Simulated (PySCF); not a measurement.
## Computed structure and properties of Yb(NC)3

System: Yb(NC)3 (singlet in the valence; each metal's 4f electrons, 13 of them, lie in its core potential, out of spins and levels); start: template (D3h). Method: PySCF 2.14.0, RKS B3LYP, Yb lcecp-1-SVP with ECP59, N def2-SVP, C def2-SVP; non-relativistic Hamiltonian with scalar-relativistic core potentials where named; density fitting; no spin-orbit coupling.

Input of the relaxation:

```python
mol = gto.M(atom='''
Yb     0.00000    -0.00000     0.00000
N      2.28548    -0.00001    -0.00000
C      3.46548    -0.00002    -0.00000
N     -1.14273     1.97929    -0.00000
C     -1.73272     3.00120    -0.00000
N     -1.14275    -1.97928     0.00000
C     -1.73276    -3.00118     0.00000''',
    basis={'Yb': 'lcecp-1-SVP', 'N': 'def2-SVP', 'C': 'def2-SVP'},
    ecp={'Yb': 'lcecp-1-SVP'},
    charge=0, spin=0)
mf = dft.RKS(mol, xc='B3LYP')
mf.grids.atom_grid = (50, 194)  # f atoms: unpruned, at least (60, 302)
mf = mf.density_fit()  # fitting sets: Yb AutoAux, N def2-universal-JKFIT, C def2-universal-JKFIT
mf.conv_tol = 1e-08; mf.max_cycle = 55
mf.kernel(dm0)  # dm0: converged density of the start geometry
# quasi-Newton relaxation in Cartesian coordinates to a largest gradient under 0.00045 Eh/bohr, steps kept in the point group
```

Run from Python with OMP_NUM_THREADS=2; the lines above give its settings. Where DIIS fails, smearing, a level shift and second-order steps follow.
It took 37 s on 2 threads of AMD EPYC 7R43 64-Core Processor (Zen 3), with other jobs on the host, from the converged density of the start.

Course of the relaxation:

```tsv
step	energy above end (eV)	largest force component within the symmetry (eV/Å)
0	0.3576	2.529
1	0.1149	1.289
2	0.0029	0.114
3	0.0000	0.026
4	0.0000	0.001
```

Relaxed geometry (D3h):

```xyz
7

Yb    0.0000    0.0000    0.0000
N     2.1590    0.0000    0.0000
C     3.3475    0.0000    0.0000
N    -1.0795    1.8698    0.0000
C    -1.6737    2.8990    0.0000
N    -1.0795   -1.8698    0.0000
C    -1.6738   -2.8990    0.0000
```

| contact | Å |
| --- | --- |
| Yb1–N2 (NC) | 2.159 |
| Yb1–N4 (NC) | 2.159 |
| Yb1–N6 (NC) | 2.159 |

On the finer grid (75, 302):

```
HOMO                                                          : -8.57 eV
LUMO                                                          : -3.87 eV
Dipole about the centre of mass                               : 0.00 D
Set of Mulliken populations of Yb1 outside the core potential : s 2.29, p 6.34, d 1.06, f 0.04
D3(BJ) dispersion energy (not in the energies)                : -0.355 eV
```

| atom | Mulliken (e) | Löwdin (e) | spin (e) |
| --- | --- | --- | --- |
| Yb1 | 1.27 | 0.81 | 0.00 |
| N2 | -0.31 | -0.23 | 0.00 |
| C3 | -0.11 | -0.04 | 0.00 |
| N4 | -0.31 | -0.23 | 0.00 |
| C5 | -0.11 | -0.04 | 0.00 |
| N6 | -0.31 | -0.23 | 0.00 |
| C7 | -0.11 | -0.04 | 0.00 |

The 4f levels lie in the core potential and are missing. Their spin isn't counted.

On the grid (50, 194), as all that follows. Harmonic modes: a minimum within the noise of the softest modes; lowest 21 cm⁻¹ (negative: unstable), highest 2134 cm⁻¹, zero-point energy 0.536 eV.

Taking off one NC (charge -1, singlet; the rest: singlet) in vacuum, both parts rigid, costs 9.29 eV; the small basis without counterpoise inflates it. Most of it is the attraction of opposite charges; other ways to part are cheaper, and one spin state was tried for the rest.

Rigid scan of NC along the line from its metal:

distance to N2 (Å), energy (eV) and a bar:
```
     1.86      1.040 #########
     1.96      0.399 ###
     2.06      0.086 #
     2.16      0.000 
     2.26      0.066 #
     2.36      0.232 ##
     2.56      0.727 ######
     2.86      1.594 #############
     3.26      2.644 ######################
     3.76      3.611 ##############################
```

One start shape was tried, so this needn't be the lowest isomer.

An lcecp potential fixes the number of 4f electrons, so in runs with it no electron can move into or out of that shell.
